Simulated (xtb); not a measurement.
C5H15SSi2, charge +1, singlet, from a rough starting geometry (a state made from the parent by changing its charge); GFN2-xTB run with xtb.

xtb was given this input:
```
$ xtb mol.xyz --gfn 2 --chrg 1 --opt vtight --json

# file mol.xyz
23

C      2.62107120     1.78306115    -0.12252640
Si     1.97669259     0.12183790     0.40610942
C      3.01724853    -1.34585133    -0.17993356
S      0.33358722    -0.12611044     1.56264947
Si    -1.72813041    -0.10718251     0.25881256
C     -1.10746109     0.63920592    -1.46978354
C     -1.91111715    -2.02806147     0.11360971
C     -2.84441179     0.90425541     1.28734239
H      1.83194398     2.59732823    -0.08613861
H      3.39248458     2.10507009     0.43536768
H      2.97575491     1.84022267    -1.24041367
H      2.81198896    -1.62967927    -1.15527271
H      4.12914884    -1.14788689    -0.05534065
H      2.85709891    -2.21722611     0.50087263
H     -0.38811348     0.11401146    -1.88512442
H     -0.72633079     1.67947414    -1.24409968
H     -1.99642006     0.72663301    -2.05877069
H     -1.82099863    -2.51661524     1.11705327
H     -2.95805362    -2.23531900    -0.23391785
H     -1.22760443    -2.48961951    -0.53414358
H     -3.81062136     1.10166831     0.85561517
H     -3.02234004     0.45578872     2.27780190
H     -2.41976469     1.86135493     1.46354323
```

What does xtb print? Leave out banner, timings and long lists.


```
   ID    Z sym.   atoms
    1    6 C      1, 3, 6-8
    2   14 Si     2, 5
    3   16 S      4
    4    1 H      9-23

           -------------------------------------------------
          |                Calculation Setup                |
           -------------------------------------------------

           -------------------------------------------------
          |                 G F N 2 - x T B                 |
           -------------------------------------------------

          ...................................................
          :                      SETUP                      :
          :.................................................:
          :  # basis functions                  65          :
          :  # atomic orbitals                  62          :
          :  # shells                           34          :
          :  # electrons                        48          :
          :  max. iterations                   250          :
          :  Hamiltonian                  GFN2-xTB          :
          :  restarted?                      false          :
          :  GBSA solvation                  false          :
          :  PC potential                    false          :
          :  electronic temp.          300.0000000     K    :
          :  accuracy                    1.0000000          :
          :  -> integral cutoff          0.2500000E+02      :
          :  -> integral neglect         0.1000000E-07      :
          :  -> SCF convergence          0.1000000E-05 Eh   :
          :  -> wf. convergence          0.1000000E-03 e    :
          :  Broyden damping             0.4000000          :
          :  net charge                          1          :
          :  unpaired electrons                  0          :
          ...................................................

 iter      E             dE          RMSdq      gap      omega  full diag
   1    -24.7340632 -0.247341E+02  0.555E+00    4.28       0.0  T
   2    -24.9294646 -0.195401E+00  0.594E+00    2.02       1.0  T
   3    -24.9956088 -0.661442E-01  0.422E+00    2.54       1.0  T
   4    -24.9170824  0.785264E-01  0.274E+00    1.65       1.0  T
   5    -24.9924189 -0.753366E-01  0.132E+00    2.46       1.0  T
   6    -25.0004565 -0.803753E-02  0.895E-01    2.52       1.0  T
   7    -25.0031660 -0.270957E-02  0.381E-01    2.71       1.0  T
   8    -25.0032642 -0.981212E-04  0.248E-01    2.75       1.0  T
[...]
 * total energy  :   -24.6750322 Eh     change       -0.4085976E-06 Eh
 * total energy  :   -24.6750325 Eh     change       -0.3667079E-06 Eh
 * total energy  :   -24.6750329 Eh     change       -0.3919351E-06 Eh
 * total energy  :   -24.6750331 Eh     change       -0.1611597E-06 Eh
 * total energy  :   -24.6750333 Eh     change       -0.1804084E-06 Eh
 * total energy  :   -24.6750336 Eh     change       -0.2990509E-06 Eh
 * total energy  :   -24.6750337 Eh     change       -0.1715531E-06 Eh
 * total energy  :   -24.6750339 Eh     change       -0.1693618E-06 Eh
 * total energy  :   -24.6750341 Eh     change       -0.2328459E-06 Eh
 * total energy  :   -24.6750344 Eh     change       -0.2729569E-06 Eh
 * total energy  :   -24.6750345 Eh     change       -0.1436081E-06 Eh
 * total energy  :   -24.6750346 Eh     change       -0.9908871E-07 Eh
   *** GEOMETRY OPTIMIZATION CONVERGED AFTER 108 ITERATIONS ***
         :: total energy             -24.675034645983 Eh    ::
[...]
                             2 Si   0.948
     2  14 Si   3.713 --     4 S    1.584     3 C    0.967     1 C    0.948
     3   6 C    3.977 --     2 Si   0.967    14 H    0.963    13 H    0.961
                            12 H    0.960
     4  16 S    2.298 --     2 Si   1.584     5 Si   0.447
     5  14 Si   3.513 --     7 C    0.961     8 C    0.936     6 C    0.934
                             4 S    0.447
     6   6 C    3.987 --    17 H    0.976    15 H    0.969    16 H    0.968
                             5 Si   0.934
     7   6 C    3.987 --    19 H    0.971    20 H    0.961    18 H    0.961
                             5 Si   0.961
     8   6 C    3.987 --    21 H    0.976    23 H    0.968    22 H    0.968
                             5 Si   0.936
     9   1 H    0.994 --     1 C    0.966
    10   1 H    0.992 --     1 C    0.962
    11   1 H    0.993 --     1 C    0.963
    12   1 H    0.991 --     3 C    0.960
    13   1 H    0.992 --     3 C    0.961
    14   1 H    0.991 --     3 C    0.963
    15   1 H    0.994 --     6 C    0.969
    16   1 H    0.995 --     6 C    0.968
    17   1 H    0.994 --     6 C    0.976
    18   1 H    0.992 --     7 C    0.961
    19   1 H    0.993 --     7 C    0.971
    20   1 H    0.992 --     7 C    0.961
    21   1 H    0.994 --     8 C    0.976
    22   1 H    0.993 --     8 C    0.968
    23   1 H    0.995 --     8 C    0.968
 ---------------------------------------------------------------------------

Topologies differ in total number of bonds
Writing topology from bond orders to xtbtopo.mol

molecular dipole:
                 x           y           z       tot (Debye)
 q only:        0.571       0.220       0.013
   full:        1.263       0.624       0.013       3.579
molecular quadrupole (traceless):
                xx          xy          yy          xz          yz          zz
 q only:       20.715       4.107     -10.022       2.071       0.268     -10.693
  q+dip:       23.235       5.547     -11.712       2.147       0.484     -11.523
   full:       23.812       3.753     -13.394       2.338       0.699     -10.418

optimized geometry written to: xtbopt.xyz

           -------------------------------------------------
          | TOTAL ENERGY              -24.675034645983 Eh   |
          | GRADIENT NORM               0.000045836419 Eh/α |
          | HOMO-LUMO GAP               3.201233649247 eV   |
           -------------------------------------------------
```
